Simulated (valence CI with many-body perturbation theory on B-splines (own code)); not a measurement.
Rf: electric-dipole lines

Calculated by relativistic CI+MBPT: four valence electrons over a frozen Dirac-Fock core [Rn] 5f14, a basis of 7 s, 7 p, 8 d, 6 f, 4 g, 1 h functions for each j, with the one-electron correlation potential Σ1 (screened to all orders), the two-electron term Σ2, the three-electron term Σ3, Breit, model QED; selected single and double excitations, second order for the rest, scaled by the run's own slope (own B-spline code, finite nucleus).

For open d shells near neutrality this method errs by about 400 cm⁻¹ on average, and by 1,000 to 3,000 in the worst levels. Among the levels kept, up to 440 cm⁻¹ of a level comes from second order outside the variational space, and about a tenth of that is noise between levels of different J, which matters for small intervals.

Lines 251 to 300 of 496 in falling wavelength, among levels below 5.302 eV, chosen from the strongest by gf and those to the six lowest levels. Wavelengths and rates use the calculated energies, so an error of 400 cm⁻¹ moves a line at 5472 Å by 2.2 % and its rate by three times that or more. Electric multipoles are in the length gauge, E1 and E2 with the static RPA response of the core. Weak lines are less certain than strong ones. Lines between different terms over intervals too small for the method are left out, as are lines whose strength nearly cancels. Where a level lies close to another of its J and parity, the split of strength between their lines is uncertain. The highest levels of a list are the least certain.

Names give the largest LS component (configuration and term), which can be under half, so a name can repeat, a term be missing and a line seem to break the LS rules; names also repeat where a configuration has a term twice. Letters in brackets count levels of one name in rising energy.

```tsv
λ vac (Å)	Upper	Lower	A (s⁻¹)	S (a.u.) with core polarisation	S without
5472	6d 7s2 8s 3D_3 [b]	6d 7s2 7p 3D°_3	2.56e+06	1.45e+00	1.48e+00
5469	6d 7s2 7d 3F_3	6d2 7s 7p 5G°_2	2.96e+06	1.67e+00	1.67e+00
5406	6d2 7s 7p 5G°_4	6d2 7s2 3F_4	5.77e+05	4.05e-01	4.63e-01
5333	6d 7s2 7d 3G_3	6d 7s2 7p 3D°_3	1.02e+07	5.34e+00	5.36e+00
5329	6d 7s2 7p 3D°_3	6d2 7s2 3F_2	4.21e+05	2.20e-01	2.12e-01
5281	6d3 7s 3F_3 [b]	6d 7s2 7p 3F°_4	2.63e+06	1.34e+00	1.36e+00
5272	6d 7s2 8s 1D_2	6d 7s2 7p 3P°_1	3.20e+06	1.16e+00	1.12e+00
5232	6d2 7s 7p 5F°_1	6d2 7s2 3P_2 [a]	2.61e+05	5.52e-02	6.29e-02
5192	7s2 7p2 3P_1	6d 7s2 7p 3P°_2 [a]	9.56e+06	1.98e+00	2.33e+00
5169	6d 7s2 7d 3F_3	6d 7s2 7p 3D°_3	7.30e+06	3.48e+00	3.52e+00
5087	6d 7s2 7d 3G_4	6d 7s2 7p 3D°_3	3.88e+07	2.27e+01	2.25e+01
5068	6d3 7s 3P_1	6d2 7s 7p 5G°_2	2.69e+06	5.18e-01	6.13e-01
5063	6d 7s2 7d 3D_2	6d 7s2 7p 3D°_3	2.86e+06	9.17e-01	9.88e-01
5044	6d2 7s 7p 5G°_2	6d2 7s2 3F_2	3.15e+06	9.98e-01	1.25e+00
5035	6d 7s2 7d 1P_1	6d 7s2 7p 3P°_1	8.53e+06	1.61e+00	1.57e+00
5033	6d2 7s 7p 5P°_1 [b]	6d3 7s 5F_2	2.43e+06	4.59e-01	5.40e-01
5023	6d 7s2 8s 3D_3 [a]	6d 7s2 7p 3D°_2	2.05e+06	8.97e-01	8.20e-01
4962	6d 7s2 7d 3D_1	6d 7s2 7p 3P°_0	1.77e+07	3.20e+00	3.13e+00
4937	6d 7s2 8s 3D_1	6d 7s2 7p 3D°_1	8.43e+06	1.50e+00	1.41e+00
4935	6d 7s2 7p 1F°_3	6d2 7s2 3F_3	5.86e+04	2.43e-02	1.64e-02
4900	6d 7s2 7p 1P°_1	6d2 7s2 3P_2 [a]	1.28e+07	2.23e+00	2.37e+00
4893	6d3 7s 3F_3 [a]	6d 7s2 7p 3D°_3	2.08e+06	8.44e-01	8.92e-01
4887	6d2 7s 7p 5F°_2	6d2 7s2 3P_2 [a]	1.07e+05	3.10e-02	4.40e-02
4872	6d 7s2 7d 3F_2	6d 7s2 7p 3P°_1	1.19e+07	3.39e+00	3.34e+00
4856	6d3 7s 3D_1	6d 7s2 7p 3P°_2 [a]	8.28e+06	1.40e+00	1.54e+00
4827	6d 7s2 7d 3S_1	6d 7s2 7p 3P°_0	2.16e+07	3.60e+00	3.70e+00
4810	6d 7s2 8s 3D_2	6d 7s2 7p 3D°_1	1.03e+07	2.82e+00	2.70e+00
4803	6d3 7s 3P_2 [a]	6d 7s2 7p 3P°_1	6.78e+06	1.85e+00	1.93e+00
4760	6d 7s2 7d 3D_2	6d 7s2 7p 3P°_1	2.17e+07	5.79e+00	5.81e+00
4738	6d 7s2 7d 3S_1	6d 7s2 7p 3P°_1	2.62e+07	4.12e+00	4.21e+00
4718	6d 7s2 7d 3P_0	6d 7s2 7p 3P°_1	2.17e+07	1.12e+00	1.11e+00
4681	6d3 7s 3F_3 [b]	6d 7s2 7p 3D°_3	1.40e+06	4.95e-01	5.37e-01
4664	6d2 7s 7p 5F°_1	6d2 7s2 3P_0	1.84e+05	2.77e-02	3.96e-02
4652	6d2 7s 7p 3G°_3 [a]	6d2 7s2 1G_4	2.15e+06	7.47e-01	8.63e-01
4647	6d2 7s 7p 5F°_3 [a]	6d2 7s2 3F_4	5.26e+06	1.82e+00	2.17e+00
4631	7s2 7p2 1D_2	6d 7s2 7p 3F°_3	9.45e+06	2.32e+00	2.48e+00
4598	7s2 7p2 1D_2	6d 7s2 7p 3P°_2 [a]	5.08e+06	1.22e+00	1.49e+00
4576	6d3 7s 3F_2 [b]	6d 7s2 7p 3P°_1	2.68e+06	6.34e-01	7.13e-01
4572	6d2 7s 7p 5D°_4	6d2 7s2 1G_4	1.14e+06	4.85e-01	5.58e-01
4560	6d3 7s 3P_2 [b]	6d 7s2 7p 3D°_3	5.74e+06	1.34e+00	1.55e+00
4551	6d2 7s 7p 5G°_4	6d2 7s2 3F_3	2.73e+06	1.14e+00	1.47e+00
4535	6d3 7s 3P_1	6d 7s2 7p 3P°_1	4.12e+06	5.69e-01	6.21e-01
4526	6d 7s2 7p 3P°_2 [b]	6d2 7s2 3F_2	7.24e+05	1.66e-01	1.80e-01
4475	6d3 7s 3F_4 [b]	6d 7s2 7p 3D°_3	2.05e+06	8.14e-01	8.92e-01
4454	6d2 7s 7p 5F°_3 [a]	6d2 7s2 3P_2 [a]	1.78e+06	5.42e-01	6.69e-01
4443	6d2 7s 7p 5D°_3	6d2 7s2 1G_4	1.64e+06	4.97e-01	6.12e-01
4403	6d2 7s 7p 5G°_3	6d2 7s2 3F_2	4.05e+06	1.19e+00	1.48e+00
4398	6d 7s2 7p 1P°_1	6d2 7s2 3P_0	1.13e+06	1.42e-01	1.74e-01
4385	6d 7s2 7d 3F_3	6d 7s2 7p 3D°_2	5.55e+07	1.62e+01	1.61e+01
4370	6d2 7s 7p 5G°_5 [a]	6d2 7s2 3F_4	3.20e+06	1.45e+00	1.87e+00
```

Timing: the calculation behind this took 17 min of wall time on one thread of Intel Xeon at 2.3 GHz. The host was shared with other jobs, which can slow a run.
